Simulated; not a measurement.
Species: GeH₃S, charge 0, doublet. GeH3S (SMILES [S][GeH3], doublet).
B3LYP-D3(BJ)/def2-TZVP minimum from the program:
```
Ge
H 1 1.5375
H 1 1.5375 2 110.37
H 1 1.5396 2 110.24 3 122.02
S 1 2.2280 2 110.65 4 115.16
```
Charge 0, spin multiplicity 2.

Total energies in def2-SVP, 13 correlated electrons, 19 frozen orbitals. Open shells are spin-unrestricted; no spin-orbit coupling. Cores are frozen in correlated methods (noble-gas shells, and filled d and f shells in the p block). No relativity.

```json
[
 {"method": "HF", "program": "unnamed code", "energy (Eh)": "-2474.24610", "minus CCSDT(Q) (mEh)": "248.76"},
 {"method": "MP2", "program": "unnamed code", "energy (Eh)": "-2474.44858", "minus CCSDT(Q) (mEh)": "46.28"},
 {"method": "CCSD", "program": "unnamed code", "energy (Eh)": "-2474.48794", "minus CCSDT(Q) (mEh)": "6.92"},
 {"method": "CCSD(T)", "program": "unnamed code", "energy (Eh)": "-2474.49355", "minus CCSDT(Q) (mEh)": "1.31"},
 {"method": "CCSDT(Q)", "program": "unnamed code", "energy (Eh)": "-2474.49486", "minus CCSDT(Q) (mEh)": "0.00"}
]
```

Rough core times of the program's runs on a shared machine: CCSD(T) 20 s, CCSDT(Q) 2 min.
